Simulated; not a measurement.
`[SiH3]O[SiH2]BS` + `C=C(F)N[SiH3]` → `C=C(F)BS` + `[SiH3]N[SiH2]O[SiH3]`  (redistribution)

Program: an electronic-structure code. Geometries: PBE0-D4/def2-TZVP. ΔE: electronic, gas phase. CCSD(T)/CBS is the MP2 limit (def2-TZVPP, def2-QZVPP) plus CCSD(T) − MP2 in def2-TZVPP, frozen cores. DFT in def2-TZVPP. B3LYP here is the variant with VWN-RPA as its local correlation; programs differ in this. Each species was taken in one conformer, which may not be the lowest.

```csv
level,ΔE (kJ/mol),difference from CCSD(T)/CBS
PBE-D4,-113.5,22.9
r2SCAN-D4,-123.5,12.9
PBE0-D4,-117.9,18.5
B3LYP-D4,-129.5,6.9
ωB97X-V,-124.5,11.9
ωB97M-V,-132.2,4.2
B2PLYP,-132.4,4.0
PBE,-111.8,24.6
r2SCAN,-122.9,13.5
PBE0,-116.2,20.2
B3LYP,-126.8,9.6
HF/def2-TZVPP,-139.6,-3.2
MP2/def2-TZVPP,-138.5,-2.1
SCS-MP2/def2-TZVPP,-139.1,-2.7
CCSD/def2-TZVPP,-134.3,2.1
CCSD(T)/def2-TZVPP,-133.6,2.8
HF/def2-QZVPP,-141.5,-5.1
MP2/def2-QZVPP,-140.7,-4.3
SCS-MP2/def2-QZVPP,-141.5,-5.1
HF/CBS(def2),-141.8,-5.4
MP2/CBS(def2),-141.3,-4.9
CCSD/CBS(def2),-137.1,-0.7
CCSD(T)/CBS,-136.4,0
```

Largest T1 diagnostic among the species: 0.014.

From PBE to PBE0 (25 % exact exchange), in def2-TZVPP and without D4, ΔE moves by −4.4 kJ/mol.

CCSD(T)/CBS has its own doubt, a few kJ/mol and more with outer-core shells, so smaller differences from it don't rank the levels.

Wall times of runs on species here (9 to 14 atoms): PBE-D4/def2-TZVPP single point (4 runs), 3.2 to 6 s each on 2 to 4 threads, plus one NVIDIA H100 GPU for one of the runs; PBE0-D4/def2-TZVP vibrational analysis (3 runs), 2.8 to 3.4 min each on 2 to 4 threads. They ran on AMD EPYC 7R13 or Arm Neoverse V1 (where recorded). Some hosts and some GPUs were shared, and the program was a development build.
